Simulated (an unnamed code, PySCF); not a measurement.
Pt(Cp)(Me)3 (C8H14Pt), SMILES [CH3][Pt+]([CH3])[CH3].c1cc[cH-]c1 (of its parts, which are bonded in the computed structure), neutral, multiplicity 1.

Geometry: B3LYP-D3(BJ)/def2-SVP. A frequency run showed that this geometry is not a minimum. The spin state was assumed, not searched. The isomer is the one that the SMILES or the coordinates give; other isomers of the formula were not compared. The def2 effective core potentials stand for the cores of Pt; spin–orbit coupling is left out.

Vertical ionisation energy (IE) and electron affinity (EA) in eV. Rows of orbital energies are one-electron estimates. Where ΔSCF, EOM or ADC give a negative EA the extra electron is unbound and the value depends on the basis.

| level | IE | EA |
|---|---|---|
| −ε(HOMO), −ε(LUMO), M06-2X/def2-SVP (PySCF) | 7.27 | -0.48 |
| −ε(HOMO), −ε(LUMO), PBE/def2-SVP (PySCF) | 5.18 | 1.37 |
| ΔSCF, PBE0/def2-SVPD (unnamed code), final states of multiplicity 2 and 2 | 7.85 | -0.82 |
| ΔSCF, PBE/def2-SVPD (unnamed code), final states of multiplicity 2 and 2 | 7.71 | -0.79 |

Problem. What vertical singlet–triplet gap does ΔSCF give with PBE0/def2-SVPD (unnamed code) and with PBE/def2-SVPD (unnamed code)? (Estimate from the structure and the level; the computed values follow.)

Solution. 3.78 and 3.64 eV (triplet above singlet where positive).
